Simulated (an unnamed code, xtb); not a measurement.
One start, two levels: H8O2Si3 (intended: SMILES O[SiH2][SiH2][SiH2]O), every atom displaced at random, sigma 0.10 A.

```xyz
13

O     -0.0440    -1.4405     2.8575
Si    -0.6856    -1.0313     1.2534
Si     0.9575     0.3634     0.1158
Si     0.2006     0.8466    -1.8479
O     -1.5030     1.3403    -1.8193
H      0.9455    -1.8296     2.8864
H     -1.8815    -0.4527     1.2787
H     -0.7909    -2.3079     0.6176
H      2.1184    -0.3637     0.1839
H      0.8565     1.5435     0.7843
H     -0.0211    -0.5593    -2.6023
H      1.1214     1.5321    -2.5787
H     -1.2739     2.3592    -1.1291
```
Charge 0, spin multiplicity 1.

With GFN2-xTB (xtb 6.7.1) the first stationary point (very flat minimum (lowest mode 15 cm⁻¹; its symmetry is not resolved)) lies 76.2 kcal/mol below the start; the intended bonds are there; point group C1.

**Question.** What does PBE0/def2-TZVP, restricted as run in the unnamed code give from the same start?

**Answer.** The same connectivity: the first stationary point (minimum) lies 78.5 kcal/mol below the start; the intended bonds are there; point group C1.
Bond lengths (Å): O1–Si2 1.654, O1–H6 0.958, Si2–Si3 2.349, Si2–H7 1.484, Si2–H8 1.492, Si3–Si4 2.351, Si3–H9 1.495, Si3–H10 1.493, Si4–O5 1.654, Si4–H11 1.484, Si4–H12 1.492, O5–H13 0.958; angles (°): Si2–O1–H6 117.4, O1–Si2–Si3 113.3, O1–Si2–H7 105.3, O1–Si2–H8 111.2, Si3–Si2–H7 110.3, Si3–Si2–H8 108.1, H7–Si2–H8 108.6, Si2–Si3–Si4 112.3, Si2–Si3–H9 109.5, Si2–Si3–H10 110.0, Si4–Si3–H9 108.2, Si4–Si3–H10 109.4, H9–Si3–H10 107.2, Si3–Si4–O5 112.3 (the first ones only).  Bonds are judged by distance (1.2 times the sum of covalent radii, 1.32 for bridging hydrogen, 1.5 where pieces are held stiffly; atoms across a flat four-ring of two O, N, S or halogen bridges, and doubly bridged s-block atoms, are not joined).
